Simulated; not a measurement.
All-electron atom: neutral ruthenium in [Kr] 4d7 5s1 (the NIST ground configuration). Method: Dirac Kohn-Sham, PBE, spin-unpolarised, spherical densities, finite nucleus; open shells fill j = l - 1/2 first; Fermi nuclear charge, rms radius 4.4809 fm; computed with a radial shooting solver on a logarithmic mesh with Libxc functionals.

Spin-orbit splittings of the eigenvalues, e(l+1/2) - e(l-1/2), with zeta = 2 splitting/(2l+1) and mean radii in bohr:

shell  occ.  splitting (eV)  zeta (eV)  <r> j=l-1/2  <r> j=l+1/2
2p        6           130.9      87.28       0.1236       0.1284
3p        6           22.21      14.81       0.3956       0.4063
3d       10           4.328      1.731       0.3821       0.3856
4p        6           3.377      2.251        1.108        1.139
4d        7          0.3208     0.1283        1.688        1.717
5p        0          0.1015    0.06764        5.179        5.393

Timing: the calculation behind this took 0.17 s on one thread (processor not recorded).
